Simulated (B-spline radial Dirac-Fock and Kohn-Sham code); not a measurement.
**X-ray scattering factor of U³⁶⁺**

System: U³⁶⁺ in the configuration [Kr] 4d10 4f10.

These are calculated numbers from a radial finite-basis atomic code; the model is relativistic Hartree-Fock (Dirac-Fock) wave functions, averaged over the configuration. f₀ is the Fourier transform of the spherical electron density, S the Waller-Hartree incoherent function, and s = sin θ/λ. The electron scattering factor follows from the Mott-Bethe formula f_e = 0.023934 Å⁻¹·(Z − f₀)/s².

| s (Å⁻¹) | f₀ | S | f_e (Å) |
| --- | --- | --- | --- |
| 0 | 56.000 | 0.000 | – |
| 0.06 | 55.895 | 0.075 | 240.037 |
| 0.07 | 55.857 | 0.102 | 176.539 |
| 0.09 | 55.764 | 0.169 | 107.069 |
| 0.11 | 55.649 | 0.251 | 71.904 |
| 0.14 | 55.432 | 0.406 | 44.653 |
| 0.17 | 55.166 | 0.595 | 30.505 |
| 0.21 | 54.735 | 0.901 | 20.225 |
| 0.26 | 54.078 | 1.364 | 13.426 |
| 0.33 | 52.952 | 2.151 | 8.582 |
| 0.41 | 51.398 | 3.222 | 5.781 |
| 0.5 | 49.359 | 4.602 | 4.082 |
| 0.63 | 46.005 | 6.819 | 2.774 |
| 0.78 | 41.778 | 9.532 | 1.976 |
| 0.97 | 36.331 | 12.948 | 1.416 |
| 1.21 | 30.009 | 16.952 | 1.013 |
| 1.5 | 23.935 | 21.210 | 0.724 |
| 1.86 | 18.940 | 25.780 | 0.505 |
| 2.32 | 15.404 | 30.748 | 0.341 |
| 2.88 | 12.838 | 35.554 | 0.228 |
| 3.58 | 10.163 | 39.854 | 0.153 |
| 4.46 | 7.456 | 43.523 | 0.102 |
| 5.54 | 5.582 | 46.618 | 0.067 |

f₀ starts at the number of electrons, 56, and has fallen to half at s ≈ 1.31 Å⁻¹. The sum of ⟨r²⟩ over the electrons is 3.959 bohr². For an ion f_e diverges as s goes to zero, because of the net charge.
